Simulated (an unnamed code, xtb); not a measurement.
Breaking the C4–H7 bond in C2H6Se (SMILES CC[SeH]) (multiplicity 1 held, fragments rigid). Energies count from the point at 1.090 Å.
Geometry at that point (charge 0, multiplicity 1):
```xyz
9

Se    -0.555    -0.212     0.554
H     -1.526    -0.059    -0.543
C      1.032    -0.248    -0.629
C      1.249     1.037    -1.408
H      0.934    -1.111    -1.284
H      1.856    -0.443     0.057
H      1.345     1.892    -0.738
H      0.416     1.233    -2.084
H      2.160     0.966    -2.009
```

Restricted levels (R-, RO-) in cc, def2 and unpolarised 6-31G sets keep to the state of the molecule at rest. Unrestricted levels (U-) break spin symmetry where that is lower. Active spaces are followed from a long bond inwards. Curves can end on different states.

Cores are frozen in the correlated methods. Filled d and f shells under p-block atoms count as core.

Run with the unnamed code (Gaussian basis) for Hartree–Fock, density functionals and correlated methods; xtb for the GFN methods. Values without a source in brackets are computed. The GFN methods have no spin term and hold the electronic entropy of 300 K.

| level | energy at R = 3.488 Å (kJ/mol) |
|---|---|
| GFN2-xTB | 551.7 |
| U-HF/cc-pVDZ | 373.8 |
| R-MP2/cc-pVDZ | (withheld) |
| R-CCSD/cc-pVDZ | 515.7 |
| U-CCSD(T)/cc-pVDZ | 466.9 |
| SC-NEVPT2 on CASSCF(2,2)/cc-pVDZ | 459.4 |
| FIC-NEVPT4(SD) on CASSCF(2,2)/cc-pVDZ | 462.7 |
| FIC-MRCISD on CASSCF(2,2)/cc-pVDZ | 456.8 |
| FIC-MRCISD+Q on CASSCF(2,2)/cc-pVDZ | 462.9 |

At this distance R-CCSD ends too high (515.7 kJ/mol, against 456.8 to 462.9 for the multireference levels), which is a failure of coupled cluster on a closed-shell reference and not the bond's true energy.

Task: Some entries are withheld; supply them.

Result: 
- R-MP2/cc-pVDZ, energy at R = 3.488 Å (kJ/mol): 614.5

Doubts at one or more of the structures used: a spin-contaminated determinant (U-HF/cc-pVDZ, U-CCSD(T)/cc-pVDZ); a restricted determinant that unrestricted orbitals would lower (R-MP2/cc-pVDZ, R-CCSD/cc-pVDZ); other coupled-cluster roots lie near (R-CCSD/cc-pVDZ); T1 above 0.05 (R-CCSD/cc-pVDZ).

The unnamed code is a program for electronic structure.
